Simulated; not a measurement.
Reaction (formal exchange of groups at the Si–C bond): `CC(O)(F)[SiH2]F` + `O=CC=O` → `O=C[SiH2]F` + `CC(O)(F)C=O`

Program: an electronic-structure code. Geometries: PBE0-D4/def2-TZVP. ΔE: electronic, gas phase. CBS: MP2 limit from def2 TZ/QZ plus the TZ coupled-cluster correction, frozen cores. This one scheme is used for every species. Functionals use def2-TZVPP. B3LYP here is the variant with VWN-RPA as its local correlation; programs differ in this. Each species was taken in one conformer, which may not be the lowest.

Is it downhill or uphill in electronic energy at CCSD(T)/CBS, and by how much? (An estimate is asked.)

Computed: Downhill: ΔE = -2.0 kcal/mol.

What do these levels give: PBE0-D4, B3LYP-D4, ωB97X-V, B2PLYP, r2SCAN, HF/def2-TZVPP? (Best estimate.)

The calculation gave: PBE0-D4 -2.1, B3LYP-D4 -1.4, ωB97X-V -2.1, B2PLYP -1.9, r2SCAN -2.5, HF/def2-TZVPP -2.0 kcal/mol.

Largest T1 diagnostic among the species: 0.016.

Wall-clock times of runs on species here: CCSD(T)/def2-TZVPP single point (4 runs), 4 s to 6.9 min each. They ran on 2 to 4 threads of various AMD EPYC, Arm Neoverse and Intel Xeon processors. Shared hosts; development build.
